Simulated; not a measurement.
Reactions of CH$_{7}$ClN$_{2}$Si, SMILES `C[Si](N)(N)Cl`.

Isolated molecules relaxed with PBE0-D4/def2-TZVP; ΔE leaves out vibrations. CBS: MP2 limit from def2 TZ/QZ plus the TZ coupled-cluster correction, frozen cores. This one scheme is used for every species. DFT in def2-TZVPP. B3LYP here is the variant with VWN-RPA as its local correlation; programs differ in this. One conformer a species, not always the lowest.

```csv
reaction,ωB97M-V (kJ/mol),B3LYP-D4 (kJ/mol),r2SCAN-D4 (kJ/mol),CCSD/CBS(def2) (kJ/mol)
`C[Si](N)(N)Cl` + HCl → `C[Si](N)(Cl)Cl` + NH₃,-39,-38,-41,-36
`C[Si](N)(N)Cl` + `C[Si](O)(O)[SiH3]` → `N[Si](N)([SiH3])Cl` + `C[Si](C)(O)O`,2,1,0,1
`C[Si](N)(N)Cl` + ethane → `CC[Si](N)(N)Cl` + CH₄,1,0,2,3
`C[Si](N)(N)Cl` + H–F → `C[Si](N)(N)F` + HCl,-47,-48,-48,-47
```

Question: Give the CCSD(T)/CBS values in the same order. (Best estimate.)

Answer: the program gave: -38, 1, 1, -44 kJ/mol.

Largest T1 diagnostic: 0.012, for `C[Si](O)(O)[SiH3]`.

Wall-clock times of runs on species here: PBE0-D4/def2-TZVP vibrational analysis (11 runs), 1.2 s to 3.4 min each. They ran on 2 to 4 threads of various AMD EPYC, Arm Neoverse and Intel Xeon processors (where recorded). Some shared hosts; development build.
